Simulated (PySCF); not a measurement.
vinyl chloride (C2H3Cl), singlet, at a GFN2-xTB geometry.

Input for PySCF:
```python
from pyscf import gto, scf, tdscf

mol = gto.M(
    atom='''
C    -0.001662    0.754022   -0.000887
C     1.288373    1.021459   -0.013454
Cl   -0.624479   -0.849898    0.006946
H    -0.773014    1.508554    0.005532
H     2.034912    0.246855   -0.019613
H     1.633983    2.039976   -0.017955
''',
    basis='def2-svp',
    charge=0,
    spin=0,
    verbose=4,
)

mf = scf.RHF(mol)
mf.kernel()
td = mf.TDHF()
td.nstates = 5
td.kernel()
td.analyze()
```

Question: What does this run give for the HOMO energy, nuclear repulsion energy, HOMO-LUMO gap, dipole moment?

Answer: 
```
Quantity                      Result
------------------------  ----------
HOMO energy                -10.08 eV
nuclear repulsion energy  89.4439 Eh
HOMO-LUMO gap               14.16 eV
dipole moment                 1.61 D
```
